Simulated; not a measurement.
Consider the formal hydrolysis of the Si–B bond: `B[SiH2]CBr` + H₂O → `O[SiH2]CBr` + BH₃.

Isolated molecules relaxed with PBE0-D4/def2-TZVP; ΔE leaves out vibrations. CBS: MP2 limit from def2 TZ/QZ plus the TZ coupled-cluster correction, frozen cores. This one scheme is used for every species. Functionals use def2-TZVPP. B3LYP here is the variant with VWN-RPA as its local correlation; programs differ in this. For Br outer-core shells are correlated without core-valence functions, which leaves a few kJ/mol of doubt a bond. Scalar relativity is left out up to krypton. Each species was taken in one conformer, which may not be the lowest.

```tsv
level	ΔE (kJ/mol)	difference from CCSD(T)/CBS
PBE0-D4	-98.2	11.7
B3LYP-D4	-112.3	-2.4
ωB97M-V	-115.6	-5.7
B2PLYP	-118.0	-8.1
PBE	-92.7	17.2
r2SCAN	-109.1	0.8
B3LYP	-113.9	-4.0
MP2/def2-TZVPP	-119.8	-9.9
SCS-MP2/def2-TZVPP	-122.5	-12.6
CCSD(T)/def2-TZVPP	-111.1	-1.2
HF/def2-QZVPP	-134.3	-24.4
MP2/def2-QZVPP	-119.3	-9.4
SCS-MP2/def2-QZVPP	-121.9	-12.0
HF/CBS(def2)	-134.4	-24.5
MP2/CBS(def2)	-118.5	-8.6
CCSD/CBS(def2)	-111.9	-2.0
CCSD(T)/CBS	-109.9	0
```

Largest T1 diagnostic among the species: 0.010.

In def2-TZVPP, CCSD(T) changes the Hartree–Fock value by +22.3 kJ/mol (the triples alone add +2.1 kJ/mol) and MP2 changes it by +13.7 kJ/mol. From PBE to PBE0 (25 % exact exchange), in def2-TZVPP and without D4, ΔE moves by −6.5 kJ/mol.

CCSD(T)/CBS has its own doubt, a few kJ/mol and more with outer-core shells, so smaller differences from it don't rank the levels.

Wall times of runs on species here (3 to 10 atoms): B97M-V/def2-TZVPP single point (3 runs), 0.55 to 5.5 s each on 2 to 4 threads; CCSD(T)/def2-QZVPP single point (2 runs), 1.4 to 4.6 s each on 2 threads; wB97M-V/def2-TZVPP single point (4 runs), 0.55 to 12 s each on 2 to 4 threads; MP2/def2-QZVPP single point (2 runs), 18 to 22 s each on 4 threads. They ran on Arm Neoverse V2 or Intel Xeon 6975P-C (where recorded). Some hosts were shared, so the times are rough. The program was a development build.
